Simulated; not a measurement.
The numbers below are computed, except where a source is named.
All-electron atom: Pu LIII in [Kr] 4d6 (the NIST ground configuration). Level of theory: Dirac Kohn-Sham, PBE, spin-unpolarised, spherical densities, point nucleus; open shells are shared between the two j in proportion to 2j + 1 (a radial shooting solver on a logarithmic mesh with Libxc functionals).

Normalised radial functions P(r) = r R(r) (large component), r in bohr:

```
   r/bohr * 3d3/2, o 4p1/2, + 4d5/2 (the largest magnitude, 2.83, reaches the edge; | marks zero, & curves that meet)
  0.00156                             &o
 0.001759                             &o
 0.001983                             &o
 0.002236                             &o
 0.002521                             &o
 0.002842                             & o
 0.003205                             & o
 0.003585                             & o
 0.004042                             & o
 0.004557                             &  o
 0.005138                             &  o
 0.005793                             &  o
 0.006531                             &   o
 0.007364                             &   o
 0.008303                             &    o
 0.009362                             &     o
  0.01056                             +*    o
   0.0119                             +*     o
  0.01331                             |&     o
  0.01501                             |&      o
  0.01692                             |+*      o
  0.01908                             |+*      o
  0.02151                             | +*     o
  0.02426                             | + *    o
  0.02735                             |  + *   o
  0.03083                             |   +  *o
  0.03477                             |    + o*
   0.0392                             |     &   *
  0.04384                             |  o   +    *
  0.04943                             |o      +      *
  0.05574                           o |         +      *
  0.06284                        o    |          +        *
  0.07085                    o        |           +         *
  0.07989                  o          |            +          *
  0.09007                o            |            +            *
   0.1016                o            |           +              *
   0.1145                 o           |         +                *
   0.1291                     o       |      +                  *
   0.1456                         o   |  +                    *
   0.1628                            +| o                  *
   0.1836                      +      |       o         *
    0.207                 +           |             &
   0.2334             +               |         *        o
   0.2631          +                  |      *             o
   0.2967         +                   |   *                o
   0.3345          +                  |  *               o
   0.3771             +               |*             o
   0.4252                +            |*         o
   0.4794                    +        *      o
   0.5363                       +     *   o
   0.6046                          +  * o
   0.6817                           + *o
   0.7686                            +&
   0.8667                             &
   0.9771                             &
```

3d3/2: eigenvalue -6534.2 eV, 0 radial nodes, <r> = 0.129 bohr, 90 % of the charge inside 0.200 bohr. 4p1/2: eigenvalue -3673.1 eV, 2 radial nodes at r = 0.0511, 0.156 bohr, <r> = 0.282 bohr, 90 % of the charge inside 0.406 bohr. 4d5/2: eigenvalue -3037.6 eV, 1 radial node at r = 0.157 bohr, <r> = 0.304 bohr, 90 % of the charge inside 0.443 bohr.

Run time: the calculation behind this took 0.14 s of wall time on one thread (processor not recorded).
